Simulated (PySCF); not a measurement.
Basis-set dependence of population analyses: `F[Si]1(Cl)CCC1`

Compound: C₃H₆ClFSi.
Cartesian coordinates in Å at the PBE0-D3(BJ)/def2-SVP level; atoms count from 1:
```xyz
12
C3H6ClFSi angstrom
F      2.445    0.141    0.760
Si     1.216   -0.001   -0.291
Cl     2.079   -0.163   -2.154
C     -0.116   -1.224    0.173
C     -1.074    0.003    0.326
C     -0.177    1.221   -0.075
H      0.046   -1.797    1.098
H     -0.414   -1.926   -0.619
H     -1.442    0.099    1.357
H     -1.954   -0.086   -0.327
H     -0.507    1.746   -0.983
H     -0.039    1.965    0.723
```

PBE0 throughout (PySCF), one geometry, spherical d and f functions. Isolated species at its PBE0-D3(BJ)/def2-SVP geometry, gas phase. Atoms taken as equivalent share a column and are averaged. The first 7 of 9 kinds of atom are listed.

Mulliken charges (e):

| basis | functions | F1 | Si2 | Cl3 | C4/C6 | C5 | H7/H12 | H8/H11 |
| --- | --- | --- | --- | --- | --- | --- | --- | --- |
| STO-3G | 44 | -0.219 | +0.898 | -0.364 | -0.321 | -0.157 | +0.079 | +0.082 |
| 6-31G | 74 | -0.417 | +1.109 | -0.280 | -0.665 | -0.372 | +0.224 | +0.223 |
| pcSseg-0 | 74 | -0.448 | +1.700 | -0.366 | -1.064 | -0.473 | +0.292 | +0.292 |
| 6-31G* | 104 | -0.375 | +0.927 | -0.265 | -0.571 | -0.386 | +0.211 | +0.211 |
| cc-pVDZ | 122 | -0.298 | +0.715 | -0.238 | -0.244 | -0.064 | +0.064 | +0.065 |
| def2-SVP | 122 | -0.329 | +0.863 | -0.262 | -0.332 | -0.081 | +0.087 | +0.086 |
| aug-cc-pVDZ | 200 | -0.681 | +1.597 | -0.490 | +0.513 | +0.536 | -0.356 | -0.373 |
| 6-311+G(2d,p) | 214 | -0.490 | +1.287 | -0.227 | -0.578 | -0.260 | +0.143 | +0.146 |
| def2-TZVP | 234 | -0.313 | +0.699 | -0.236 | -0.373 | -0.176 | +0.133 | +0.133 |
| cc-pVTZ | 272 | -0.276 | +0.651 | -0.228 | -0.319 | -0.145 | +0.106 | +0.109 |
| IGLO-III | 288 | -0.489 | +1.378 | -0.395 | -0.599 | -0.138 | +0.141 | +0.157 |
| pcSseg-2 | 314 | -0.407 | +0.931 | -0.286 | -0.340 | -0.035 | +0.093 | +0.088 |

IAO charges (e):

```tsv
basis	functions	F1	Si2	Cl3	C4/C6	C5	H7/H12	H8/H11
STO-3G	44	-0.335	+1.084	-0.291	-0.514	-0.255	+0.137	+0.140
6-31G	74	-0.491	+1.196	-0.285	-0.581	-0.261	+0.173	+0.172
pcSseg-0	74	-0.479	+1.227	-0.287	-0.600	-0.270	+0.173	+0.174
6-31G*	104	-0.511	+1.324	-0.312	-0.593	-0.249	+0.161	+0.161
cc-pVDZ	122	-0.508	+1.312	-0.306	-0.590	-0.251	+0.161	+0.161
def2-SVP	122	-0.509	+1.322	-0.301	-0.590	-0.245	+0.157	+0.158
aug-cc-pVDZ	200	-0.520	+1.327	-0.310	-0.599	-0.258	+0.165	+0.165
6-311+G(2d,p)	214	-0.525	+1.352	-0.311	-0.609	-0.259	+0.165	+0.166
def2-TZVP	234	-0.527	+1.370	-0.314	-0.613	-0.259	+0.164	+0.165
cc-pVTZ	272	-0.523	+1.358	-0.314	-0.610	-0.259	+0.165	+0.166
IGLO-III	288	-0.527	+1.361	-0.309	-0.612	-0.260	+0.165	+0.166
pcSseg-2	314	-0.528	+1.366	-0.314	-0.613	-0.259	+0.165	+0.166
```

Problem. Which scheme is steadiest as the basis changes?

Solution. Largest range over the bases for any column: IAO 0.29 e, Mulliken 1.58 e. IAO charges move least and Mulliken charges most, counted in e. Without the minimal STO-3G basis the ranges are IAO 0.17, Mulliken 1.58 e.

Problem. How much do the charges still move between the two largest bases, IGLO-III and pcSseg-2?

Solution. At most, over all atoms: Mulliken 0.446 e, IAO 0.005 e.

Problem. What do the same runs give for the total energy, the frontier levels and the dipole moment?

Solution. 
| basis | energy (Eh) | HOMO (eV) | LUMO (eV) | μ (D) |
| --- | --- | --- | --- | --- |
| STO-3G | -955.8774 | -5.89 | 4.24 | 2.60 |
| 6-31G | -966.9079 | -8.62 | 0.60 | 3.54 |
| pcSseg-0 | -965.6994 | -8.87 | 0.59 | 2.93 |
| 6-31G* | -967.0250 | -8.31 | 0.87 | 2.74 |
| cc-pVDZ | -967.0700 | -8.33 | 0.75 | 2.56 |
| def2-SVP | -966.6663 | -8.36 | 0.80 | 2.38 |
| aug-cc-pVDZ | -967.0935 | -8.42 | -0.18 | 2.59 |
| 6-311+G(2d,p) | -967.1578 | -8.48 | 0.01 | 2.59 |
| def2-TZVP | -967.1841 | -8.42 | 0.52 | 2.46 |
| cc-pVTZ | -967.1817 | -8.40 | 0.58 | 2.45 |
| IGLO-III | -967.1819 | -8.40 | 0.49 | 2.35 |
| pcSseg-2 | -967.1990 | -8.47 | 0.40 | 2.58 |

The dipole is fixed by the density alone, so its range of 1.19 D shows that the density itself changes with the basis, not only its division among atoms.

Cost: 12 timed runs behind this (inputs of 12 atoms) took 3.8 to 49 s of wall time each (median 16 s), on one thread of Arm Neoverse V1. Of these: PBE0/STO-3G NMR shielding, 3.8 s; PBE0/6-31G NMR shielding, 7.5 s; PBE0/def2-SVP NMR shielding, 9.4 s; PBE0/6-311+G(2d,p) NMR shielding, 22 s; PBE0/cc-pVTZ NMR shielding, 34 s; PBE0/pcSseg-2 NMR shielding, 49 s. Each time covers all that its run computed. The hosts were shared, so the times are rough.
